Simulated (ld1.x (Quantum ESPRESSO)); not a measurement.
# Building the TM potential for tin (Sn) (PBE, scalar-relativistic).

ld1.x (Quantum ESPRESSO) 7.5 input, shortened:

```
&input
   title='Sn', zed=50., rel=1, dft='PBE', iswitch=3,
   config='[Kr] 4d10 5s2 5p2'
 /
 &inputp
   pseudotype=2, tm=.true., lloc=1,
   nlcc=.false.
 /
2
5S  1  0   2.00   0.00  1.95  1.95  0.0
5P  2  1   2.00   0.00  2.00  2.00  0.0
 &test
   configts(1)='5s2 5p2'
 /
```

All-electron outer shells of the reference configuration (PBE, scalar-relativistic, ld1.x):

| shell | level (eV) | outermost node (bohr) | outermost maximum (bohr) |
| --- | --- | --- | --- |
| 4p | -89.70 | 0.41 | 0.79 |
| 4d | -25.84 | 0.39 | 0.88 |
| 5s | -10.55 | 0.98 | 2.01 |
| 5p | -3.69 | 1.09 | 2.55 |

(1) Does the generator finish with these settings?

## Answers

(1) No. ld1.x (Quantum ESPRESSO) 7.5 stopped with "run_pseudo: Errors in PS-KS equation": the pseudo-atom solver did not find the valence states with the expected number of nodes, which is the usual sign of a ghost state. Before that it printed "Warning: n=1, l=0 expected 0 nodes, found 1".

Timing: the run behind this lasted 0.45 s of wall time on one thread (processor not recorded).
